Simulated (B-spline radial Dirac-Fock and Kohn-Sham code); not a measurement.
These are calculated numbers from an atomic code on a B-spline grid; the model is Dirac-Fock ΔSCF + Breit + QED. Correlation energy is missing from these numbers.

**Question.** Identify the element and charge state from the binding energies below (tabulated ground configuration; the least bound level is included).

| level | binding energy (eV) |
| --- | --- |
| 2s | 29777.8 |
| 2p1/2 | 28909.3 |
| 3p1/2 | 10415.1 |
| 3p3/2 | 9187.9 |
| 3d3/2 | 8626.4 |
| 3d5/2 | 8383.7 |
| 4s | 5362.7 |

**Answer.** Bk⁶⁸⁺: Z = 97 with 29 electrons, [Ar] 3d10 4s1.
